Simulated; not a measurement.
All-electron atom: the seaborgium ion Sg2+ in [Rn] 5f13 6d4 7s1 (not the ground configuration). All-electron calculation, scalar-relativistic Kohn-Sham, r2SCAN, spin-polarised, spherical densities, finite nucleus; open shells are filled with parallel spins first (spin-orbit coupling, left out, can overturn this in heavy ions); meta-GGA in the generalised Kohn-Sham scheme; Fermi nuclear charge, rms radius 5.97 fm (estimated from 0.836 A^(1/3) + 0.57 fm). Program: a radial shooting solver on a logarithmic mesh with Libxc functionals.

Unscreened Slater integrals over Kohn-Sham orbitals (eV). They are taken over the spin-up orbitals.

\begin{tabular}{lr}
integral & value \\ \hline
F0(6d,6d) & 12.503 \\
F2(6d,6d) & 6.6800 \\
F4(6d,6d) & 4.4656 \\
F0(6d,7s) & 10.608 \\
G2(6d,7s) & 3.8995 \\
F0(6d,5f) & 15.607 \\
F2(6d,5f) & 4.6375 \\
F4(6d,5f) & 2.3201 \\
G1(6d,5f) & 1.8342 \\
G3(6d,5f) & 1.5511 \\
G5(6d,5f) & 1.2221 \\
F0(6d,6p) & 14.431 \\
F2(6d,6p) & 6.9888 \\
G1(6d,6p) & 7.7703 \\
G3(6d,6p) & 4.8786 \\
F0(7s,7s) & 9.5933 \\
F0(7s,5f) & 12.167 \\
G3(7s,5f) & 0.63208 \\
F0(7s,6p) & 11.523 \\
G1(7s,6p) & 1.4138 \\
F0(5f,5f) & 29.078 \\
F2(5f,5f) & 14.681 \\
F4(5f,5f) & 9.7139 \\
F6(5f,5f) & 7.1869 \\
F0(5f,6p) & 21.125 \\
F2(5f,6p) & 8.6868 \\
G2(5f,6p) & 4.6586 \\
G4(5f,6p) & 3.6020 \\
F0(6p,6p) & 18.107 \\
F2(6p,6p) & 9.9103 \\
\end{tabular}

Derived for the open shells (J is the average intra-shell exchange parameter used in DFT+U). 5f: F4/F2 = 0.662, F6/F2 = 0.490, J = (286 F2 + 195 F4 + 250 F6)/6435 = 1.226 eV. 6d: Racah B = F2/49 - 5 F4/441 = 0.08570 eV, C = 35 F4/441 = 0.3544 eV, C/B = 4.14, F4/F2 = 0.669, J = (F2 + F4)/14 = 0.7961 eV.

Time and hardware: the calculation behind this took 0.43 s on one thread (processor not recorded).
